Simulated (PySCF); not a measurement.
## Field gradients at the hydrogen positions

Species: C3H6SSi.
Geometry (PBE0-D3(BJ)/def2-SVP, Å), atoms numbered from 1 in this order:
```xyz
11
C3H6SSi angstrom
C      2.0824    1.5204   -0.4370
C      1.5617    0.4924   -0.0444
Si     0.7236   -1.0348    0.5353
S     -1.2047   -0.5757    1.3296
C     -1.9530    0.2127   -0.1331
H      2.5504    2.4265   -0.7798
H      1.4912   -1.6583    1.6473
H      0.6306   -1.9645   -0.6293
H     -1.3671    1.0858   -0.4534
H     -2.0512   -0.4980   -0.9661
H     -2.9549    0.5462    0.1683
```

Level: PBE0/pcSseg-1 (PySCF, non-relativistic); Q(2H) = 0.00286 b; rigid geometry, the same for H and D, with no vibrational averaging.

Question: Rank these positions by the coupling χzz of a deuteron there, largest first.
A. H7 (Si–H hydrogen)
B. H10 (methyl hydrogen)
C. H6 (alkyne hydrogen)

Answer: C (227 kHz), B (195 kHz), A (95 kHz).

Q: What are Vzz, η and χzz (234.96 MHz × Q × Vzz) at all hydrogens?

A: 
| atom | bonded to | bond length (Å) | Vzz (au) | η | χzz (kHz) |
| --- | --- | --- | --- | --- | --- |
| H6 | C1 | 1.076 | 0.3371 | 0.00 | 227 |
| H7 | Si3 | 1.488 | 0.1416 | 0.02 | 95 |
| H8 | Si3 | 1.493 | 0.1390 | 0.01 | 93 |
| H9 | C5 | 1.099 | 0.2875 | 0.04 | 193 |
| H10 | C5 | 1.099 | 0.2901 | 0.04 | 195 |
| H11 | C5 | 1.098 | 0.2934 | 0.05 | 197 |

Q: Average by the element that carries the hydrogen.

A: on C: 203 kHz over 4 positions, mean bond length 1.093 Å; on Si: 94 kHz over 2 positions, mean bond length 1.491 Å.

The structure is a single PBE0-D3(BJ)/def2-SVP conformer in the gas phase; no vibrational or solvent corrections. The small basis limits the accuracy of the gradients.

Run time: the PBE0/pcSseg-1 NMR shielding run behind this (11 atoms in its input) took 11 s (wall time) on one thread (processor not recorded).
